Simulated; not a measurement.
Cf, 98 electrons, occupied as [Rn] 5f9.5 7s2 7p0.5 (fractional occupations, a model configuration).

Method: Dirac Kohn-Sham, PBE, spin-unpolarised, spherical densities, finite nucleus; open shells fill j = l - 1/2 first; Fermi nuclear charge, rms radius 5.84 fm (estimated from 0.836 A^(1/3) + 0.57 fm); computed with a radial shooting solver on a logarithmic mesh with Libxc functionals.

Energy parts (hartree):
| part | energy |
|---|---|
| total | -33075.5968 |
| kinetic | 41982.0617 |
| electron-nucleus | -86737.4330 |
| Hartree | 12218.8868 |
| exchange-correlation | -539.1123 |

Orbitals (lengths in bohr, moments of r in powers of bohr; r(max) is where P^2 peaks):
orbital	occ.	eigenvalue (hartree)	r(max)	small-component weight
1s1/2	2	-4965.188	0.007213	1.48e-01
2s1/2	2	-950.3896	0.04398	3.53e-02
2p1/2	2	-919.7698	0.03075	3.55e-02
2p3/2	4	-726.2562	0.04050	2.92e-02
3s1/2	2	-244.7392	0.1246	1.22e-02
3p1/2	2	-230.4577	0.1148	1.22e-02
3p3/2	4	-185.1355	0.1340	1.03e-02
3d3/2	4	-162.5270	0.1025	1.02e-02
3d5/2	6	-153.6845	0.1075	9.79e-03
4s1/2	2	-64.64666	0.2764	4.55e-03
4p1/2	2	-58.02248	0.2716	4.45e-03
4p3/2	4	-45.83402	0.3081	3.73e-03
4d3/2	4	-35.32222	0.2949	3.52e-03
4d5/2	6	-33.13434	0.3050	3.35e-03
4f5/2	6	-19.28663	0.2556	3.01e-03
4f7/2	8	-18.68704	0.2600	2.94e-03
5s1/2	2	-14.79010	0.5649	1.55e-03
5p1/2	2	-12.08556	0.5772	1.45e-03
5p3/2	4	-8.98989	0.6504	1.19e-03
5d3/2	4	-5.01864	0.6914	9.73e-04
5d5/2	6	-4.55815	0.7146	9.15e-04
6s1/2	2	-2.15198	1.188	3.76e-04
6p1/2	2	-1.35084	1.288	3.01e-04
6p3/2	4	-0.86576	1.499	2.12e-04
5f5/2	6	-0.28540	0.8615	4.69e-04
5f7/2	3.5	-0.22449	0.8796	4.43e-04
7s1/2	2	-0.17848	3.183	4.04e-05
7p1/2	0.5	-0.06831	4.113	2.05e-05
7p3/2	0	-0.04248	4.959	1.38e-05

The highest occupied level is 7p1/2 at -1.859 eV. Summed over all electrons, <r^2> = 99.58 bohr^2, which gives a Langevin (diamagnetic) susceptibility term of -78.9 x 10^-6 cm^3/mol. The density falls to 0.001 e/bohr^3 at r = 5.24 bohr. The electron density at the nucleus is 1.028e+07 e/bohr^3.

Run time: the calculation behind this took 0.24 s (wall time) on one thread (processor not recorded).
